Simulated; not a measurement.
Question: Species: Cf LXXXIX. Configuration: [Ne]. Calculated with a radial shooting solver on a logarithmic mesh with Libxc functionals: Dirac Kohn-Sham, PBE, spin-unpolarised, spherical densities, finite nucleus; Fermi nuclear charge, rms radius 5.84 fm (estimated from 0.836 A^(1/3) + 0.57 fm). Some entries of the table are withheld. Estimate them.

| orbital | occ. | eigenvalue (hartree) | <1/r> (bohr^-1) | <r> (bohr) |
|---|---|---|---|---|
| 1s1/2 | 2 | -5322.372 | (1) | (2) |
| 2s1/2 | 2 | -1285.628 | (3) | 0.05048 |
| 2p1/2 | 2 | -1260.780 | (4) | 0.04038 |
| 2p3/2 | 4 | -1060.910 | (5) | 0.05105 |

Answer: 
(1) 1s1/2 <1/r> (bohr^-1): 137.9
(2) 1s1/2 <r> (bohr): 0.01239
(3) 2s1/2 <1/r> (bohr^-1): 35.90
(4) 2p1/2 <1/r> (bohr^-1): 35.87
(5) 2p3/2 <1/r> (bohr^-1): 24.93

The run behind this took 0.03 s on one thread (processor not recorded).
